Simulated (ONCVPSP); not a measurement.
## LDA (Perdew-Wang 92) ONCV dataset for Pu, fully relativistic all-electron reference.

- Element: Pu
- Generator: ONCVPSP 4.0.1
- Type: optimised norm-conserving Vanderbilt (ONCV)
- Functional: LDA (Perdew-Wang 92)
- Relativity: fully relativistic
- Frozen core: [Xe] 4f14
- Valence charge: 26
- Reference configuration: 5d10 5f6 6s2 6p6 7s2
- Partial waves: 6s+7s: rc 2.65 bohr, ncon 3, nbas 6, qcut 4.4 1/bohr, 2 projectors; 6p: rc 1.90 bohr, ncon 3, nbas 7, qcut 5.2 1/bohr, 3 projectors, debl 3.3 Ha; 5d: rc 1.40 bohr, ncon 4, nbas 8, qcut 11.9 1/bohr, 2 projectors, debl 3.2 Ha; 5f: rc 1.60 bohr, ncon 4, nbas 9, qcut 9.2 1/bohr, 2 projectors, debl 1.9 Ha
- Local potential: polynomial inside 0.90 bohr (lpopt 5, dvloc0 0 Ha)
- Core correction: Teter function, fcfact 4.75, rcfact 1.35

Open shells are filled in proportion to 2j + 1.

In the d channel the program set the typed energies aside and used -3.739, 0.250 Ha (j = l + 1/2; the other j can differ).

* Cutoffs needed: 50 Ha and 57 Ha (the cutoffs (Ha) at which the residual kinetic energy of the hardest occupied pseudo-wave falls to 1 and 0.1 mHa per electron)
* Ghost test: ghosts flagged at negative energy: s at -419.9 eV, p3/2 at -101.2 eV, p1/2 at -15.3 eV; GHOST(+) flags only above 600 eV; a true bound ghost makes a file unfit for plane-wave use
* Configuration tests: 3 of 4 tests not solved or not reliable
* rms error of d²Exc/dni dnj: 6.03 mHa without and 3.47 mHa with the model core

Timing: the ONCVPSP run behind this took 10 s (wall time) on one thread (processor not recorded).
